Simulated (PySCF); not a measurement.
## Radial density of Md⁸⁰⁺ (mendelevium, charge +80)

UHF, [Ar] 3d3, high-spin 4F determinant. Calculation: PySCF 2.14, in an even-tempered Gaussian basis (16 s from 29 bohr⁻², ratio 2.5; 13 p from 37 bohr⁻², ratio 2.5; 7 d from 37 bohr⁻², ratio 2.5; 4 f from 130 bohr⁻², ratio 2.7; 3 g from 200 bohr⁻², ratio 2.7); the spin-free X2C one-electron Hamiltonian (Gaussian nucleus).

```
r (bohr)  4πr²ρ (e/bohr)  4πr²(ρα − ρβ)
  0.0158           128.1         0.1358
  0.0266           173.8         1.3013
  0.0447           169.0         8.0580
  0.0752           94.72        24.5143
   0.126           101.5        22.7932
   0.213           14.06         2.8924
   0.358         0.09625         0.0230
```

Densities and radii are taken from the X2C orbitals without a picture-change correction, which distorts them close to the nucleus.

Spin-orbit coupling is strong in this species (close to jj coupling), so the high-spin LS determinant is a model state, not a physical level.
